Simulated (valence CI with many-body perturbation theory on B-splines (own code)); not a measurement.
# E1 transitions of Fm XIX

Level of theory: relativistic CI+MBPT: four valence electrons over a frozen Dirac-Fock core [Xe] 4f14 5d10, a basis of 8 s, 8 p, 9 d, 9 f, 6 g, 3 h, 2 i functions for each j, with the one-electron correlation potential Σ1, the two-electron term Σ2, the three-electron term Σ3, Breit, model QED; selected CI, second order for the rest, scaled by the run's own slope (own B-spline code, finite nucleus).

No measured levels were compared; by estimate terms of the open shell hold to a few per cent of their energy, and close levels can change places; configurations with another count of f electrons can be misplaced by thousands of cm⁻¹. Core correlation moves these levels by up to 16000 cm⁻¹, and in measured spectra 5 to 20 % of such shifts remained as error; rates that hang on mixing are uncertain with them.

Lines 151 to 200 of 212 in falling wavelength, among levels below 260910 cm⁻¹, chosen from the strongest by gf and those to the six lowest levels. Wavelengths and rates use the calculated energies, so an error of 2000 cm⁻¹ moves a line at 45.05 nm by 0.9 % and its rate by three times that or more. Electric multipoles are in the length gauge, E1 and E2 with the static RPA response of the core. Weak lines are less certain than strong ones. Lines between different terms over intervals too small for the method are left out, as are lines whose strength nearly cancels. Where a level lies close to another of its J and parity, the split of strength between their lines is uncertain. The highest levels of a list are the least certain.

Levels are named by their leading jj configuration (3d3/2^4 stands for four electrons in 3d with j = 3/2), which in mixed levels can hold well under half, so a name can repeat and another be missing. Letters in brackets count levels of one name in rising energy.

```
λ vac (nm)                       Upper                   Lower   A (s⁻¹)  S (a.u.)
     45.05  (5f5/2 5f7/2^2 6s) J=4 [a]  (5f5/2 5f7/2 6s^2) J=5  2.91e+07  1.18e-02
     44.92  (5f5/2^2 5f7/2 6s) J=2 [d]  (5f5/2 5f7/2 6s^2) J=3  2.04e+06  4.57e-04
     44.64  (5f5/2 5f7/2^2 6s) J=4 [b]  (5f5/2 5f7/2 6s^2) J=3  3.38e+06  1.33e-03
     44.60  (5f5/2^2 5f7/2 6s) J=4 [b]      (5f5/2^2 6s^2) J=4  2.10e+08  8.26e-02
     44.56  (5f5/2^2 6s 6p1/2) J=4 [b]  (5f5/2 5f7/2 6s^2) J=3  3.63e+03  1.43e-06
     44.56  (5f5/2^2 5f7/2 6s) J=3 [c]      (5f5/2^2 6s^2) J=2  7.11e+06  2.18e-03
     44.52  (5f5/2 5f7/2^2 6s) J=4 [b]  (5f5/2 5f7/2 6s^2) J=4  8.67e+06  3.40e-03
     44.50  (5f5/2^2 5f7/2 6s) J=4 [d]  (5f5/2 5f7/2 6s^2) J=5  3.44e+07  1.35e-02
     44.45  (5f5/2^2 6s 6p1/2) J=4 [b]  (5f5/2 5f7/2 6s^2) J=4  1.68e+06  6.54e-04
     44.36  (5f5/2^2 6s 6p1/2) J=3 [c]  (5f5/2 5f7/2 6s^2) J=3  5.13e+07  1.55e-02
     44.34  (5f5/2^2 6s 6p1/2) J=4 [a]      (5f5/2^2 6s^2) J=4  2.30e+08  8.90e-02
     44.25  (5f5/2^2 6s 6p1/2) J=3 [c]  (5f5/2 5f7/2 6s^2) J=4  4.06e+07  1.21e-02
     44.15  (5f5/2 5f7/2^2 6s) J=5 [c]  (5f5/2 5f7/2 6s^2) J=4  1.98e+07  9.27e-03
     44.13  (5f5/2 5f7/2^2 6s) J=4 [c]  (5f5/2 5f7/2 6s^2) J=3  1.19e+07  4.53e-03
     44.02  (5f5/2 5f7/2^2 6s) J=4 [c]  (5f5/2 5f7/2 6s^2) J=4  1.86e+06  7.05e-04
     43.99  (5f5/2 5f7/2^2 6s) J=6 [b]  (5f5/2 5f7/2 6s^2) J=5  2.71e+07  1.48e-02
     43.98  (5f5/2^2 5f7/2 6s) J=2 [c]      (5f5/2^2 6s^2) J=2  5.19e+07  1.09e-02
     43.94  (5f5/2 5f7/2 6s 6p1/2) J=5  (5f5/2 5f7/2 6s^2) J=4  1.09e+08  5.04e-02
     43.90  (5f5/2^2 5f7/2 6s) J=1 [b]      (5f5/2^2 6s^2) J=2  1.13e+07  1.41e-03
     43.73  (5f5/2^2 5f7/2 6s) J=4 [c]      (5f5/2^2 6s^2) J=4  2.27e+07  8.44e-03
     43.55      (5f5/2 5f7/2^2 6s) J=3  (5f5/2 5f7/2 6s^2) J=3  3.93e+05  1.12e-04
     43.55  (5f5/2^2 6s 6p1/2) J=2 [a]      (5f5/2^2 6s^2) J=2  2.47e+08  5.04e-02
     43.54  (5f5/2^2 6s 6p1/2) J=2 [b]  (5f5/2 5f7/2 6s^2) J=3  2.18e+08  4.43e-02
     43.46  (5f5/2 5f7/2^2 6s) J=4 [b]  (5f5/2 5f7/2 6s^2) J=5  6.67e+07  2.43e-02
     43.45      (5f5/2 5f7/2^2 6s) J=3  (5f5/2 5f7/2 6s^2) J=4  3.52e+07  9.98e-03
     43.41  (5f5/2^2 5f7/2 6s) J=3 [b]      (5f5/2^2 6s^2) J=4  3.64e+06  1.03e-03
     43.39  (5f5/2^2 6s 6p1/2) J=4 [b]  (5f5/2 5f7/2 6s^2) J=5  7.98e+07  2.90e-02
     43.38  (5f5/2 5f7/2 6s 6p1/2) J=4  (5f5/2 5f7/2 6s^2) J=3  2.46e+08  8.91e-02
     43.27  (5f5/2 5f7/2 6s 6p1/2) J=4  (5f5/2 5f7/2 6s^2) J=4  7.62e+06  2.74e-03
     43.15  (5f5/2 5f7/2^2 6s) J=6 [c]  (5f5/2 5f7/2 6s^2) J=5  2.09e+08  1.08e-01
     43.11  (5f5/2 5f7/2^2 6s) J=5 [c]  (5f5/2 5f7/2 6s^2) J=5  1.75e+06  7.59e-04
     42.98  (5f5/2 5f7/2^2 6s) J=4 [c]  (5f5/2 5f7/2 6s^2) J=5  1.30e+06  4.58e-04
     42.91  (5f5/2 5f7/2 6s 6p1/2) J=5  (5f5/2 5f7/2 6s^2) J=5  9.13e+07  3.92e-02
     42.84  (5f5/2 5f7/2^2 6s) J=5 [a]      (5f5/2^2 6s^2) J=4  7.11e+07  3.04e-02
     42.76  (5f5/2^2 5f7/2 6s) J=3 [c]      (5f5/2^2 6s^2) J=4  1.10e+07  2.97e-03
     42.74  (5f5/2^2 5f7/2 6s) J=3 [d]      (5f5/2^2 6s^2) J=2  5.41e+07  1.46e-02
     42.67  (5f5/2^2 5f7/2 6s) J=1 [c]      (5f5/2^2 6s^2) J=2  2.66e+08  3.06e-02
     42.63      (5f5/2 5f7/2^2 6s) J=2      (5f5/2^2 6s^2) J=2  6.29e+07  1.20e-02
     42.27  (5f5/2 5f7/2 6s 6p1/2) J=4  (5f5/2 5f7/2 6s^2) J=5  2.15e+08  7.21e-02
     41.75  (5f5/2^2 6s 6p1/2) J=3 [a]      (5f5/2^2 6s^2) J=2  4.32e+07  1.09e-02
     41.61  (5f5/2^2 5f7/2 6s) J=5 [c]      (5f5/2^2 6s^2) J=4  7.79e+08  3.04e-01
     41.45  (5f5/2^2 6s 6p1/2) J=3 [b]      (5f5/2^2 6s^2) J=2  3.73e+08  9.18e-02
     41.20  (5f5/2^2 5f7/2 6s) J=2 [d]      (5f5/2^2 6s^2) J=2  2.64e+07  4.55e-03
     41.14  (5f5/2 5f7/2^2 6s) J=5 [b]      (5f5/2^2 6s^2) J=4  3.87e+08  1.46e-01
     41.08  (5f5/2^2 5f7/2 6s) J=3 [d]      (5f5/2^2 6s^2) J=4  2.26e+07  5.42e-03
     40.80      (5f5/2 5f7/2^2 6s) J=1      (5f5/2^2 6s^2) J=2  2.41e+08  2.42e-02
     40.80      (5f5/2^2 6s 6p1/2) J=5      (5f5/2^2 6s^2) J=4  1.08e+09  3.99e-01
     40.73  (5f5/2 5f7/2^2 6s) J=4 [a]      (5f5/2^2 6s^2) J=4  2.35e+08  7.05e-02
     40.72  (5f5/2^2 6s 6p1/2) J=3 [c]      (5f5/2^2 6s^2) J=2  1.30e+09  3.02e-01
     40.28  (5f5/2^2 5f7/2 6s) J=4 [d]      (5f5/2^2 6s^2) J=4  4.04e+07  1.17e-02
```

Cost: the calculation behind this needed 8.3 min of wall time on one thread of Intel Xeon at 2.3 GHz. The host was shared with other jobs.
